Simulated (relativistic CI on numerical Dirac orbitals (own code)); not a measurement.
**What each ingredient does to the levels of Bh³⁹⁺**

Base calculation: Dirac-Coulomb-Breit CI, KLI orbitals optimised for each configuration, model QED (radiative potential, 1s self-energy scaled to tabulated hydrogen-like ionisation energies), unscaled Slater integrals.

Configurations in the expansion (outside the closed core [Kr] 4d10): 4f14 5s2 5p6, 4f14 5s2 5p5 5d, 4f14 5s2 5p5 5f, 4f14 5s 5p6 5d, 4f14 5s2 5p5 5g, 4f14 5s 5p6 5f, 4f14 5s2 5p5 6s, 4f14 5s 5p6 5g, 4f14 5s2 5p5 6p, 4f14 5s2 5p5 6d, 4f14 5s 5p6 6s, 4f13 5s2 5p6 5d, 4f14 5s2 5p5 6f, 4f14 5s 5p6 6p, 4f14 5p6 5d 5f, 4f14 5p6 5d2, 4f14 5p5 5d3, 4f14 5p5 5d2 5f, 4f14 5p5 5d2 5g, 4f14 5p5 5d2 6s, 4f14 5p6 5f2, 4f14 5p5 5d 5f2, 4f14 5p5 5f3, 4f14 5p5 5f2 5g, 4f14 5p5 5f2 6s, 4f14 5p6 5g2, 4f14 5p5 5d 5g2, 4f14 5p5 5f 5g2, 4f14 5p5 5g3, 4f14 5p5 5g2 6s. Double excitations out of closed p, d and f shells are left out; levels of such configurations are missing from the list, as are those of other unlisted configurations, and high levels can miss mixing partners. These lack a partner that the ground configuration has and come out too high: 4f14 5s2 5p5 6p, 4f14 5s2 5p5 6d, 4f13 5s2 5p6 5d, 4f14 5s2 5p5 6f.

Variants: (1) only the first 3 configurations. Shifts of the energy above 4f14 5s2 5p6 1S_0, in eV, for the lowest level and the first level of each name with at least 55 % of one term (blank where a level changes its place among those of its configuration and J or its character, or is not in the variant):

```tsv
Level	Base	Δ(1)
4f14 5s2 5p6 1S_0	0.000	0.000
4f14 5s2 5p5 5d 3P°_0	144.662	-0.175
4f14 5s2 5p5 5d 3P°_1	149.265	-0.171
4f14 5s2 5p5 5d 3F°_3	151.036	+0.007
4f14 5s2 5p5 5d 3F°_4	179.762	+0.115
4f14 5s2 5p5 5d 3D°_3	186.257	-0.150
4f14 5s2 5p5 5d 1P°_1	201.668	-0.028
4f14 5s2 5p5 5d 3F°_2	338.075	+0.229
4f14 5s2 5p5 5f 3D_1	370.701	+1.835
4f14 5s2 5p5 5f 3D_2	375.304	+1.080
4f14 5s2 5p5 5f 3G_4	376.746	-0.020
4f14 5s2 5p5 5f 3G_5	382.933	+0.019
4f14 5s2 5p5 5f 3F_4	388.498	-0.118
4f14 5s2 5p5 5f 1D_2	391.537	+0.190
4f14 5s2 5p5 6s 3P°_2	447.981	
4f14 5s2 5p5 6s 1P°_1	450.048	
4f14 5s 5p6 5d 3D_1	451.618	
4f14 5s 5p6 5d 3D_2	453.484	
4f14 5s 5p6 5d 3D_3	481.507	
4f14 5s 5p6 5d 1D_2	487.523	
4f14 5s2 5p5 5g 3F°_2	564.844	
4f14 5s2 5p5 5f 3G_3	565.380	+0.057
```

At this charge energies of transitions that change n are usually good to better than 1 %, and those within a shell (Δn = 0) to a few per cent.

Ionisation energy from the two ground configurations alone: base 1513.41 eV.

LS names give the leading component of a level, which can be under half, so a name can repeat, a term be missing and a line seem to break the LS rules.

Timing: of two timed runs behind this, the shorter needed 0.37 s of wall time and the longer 9.7 s, on one thread of Intel Xeon Platinum 8488C (Sapphire Rapids). The hosts were shared with other jobs, which can slow a run.
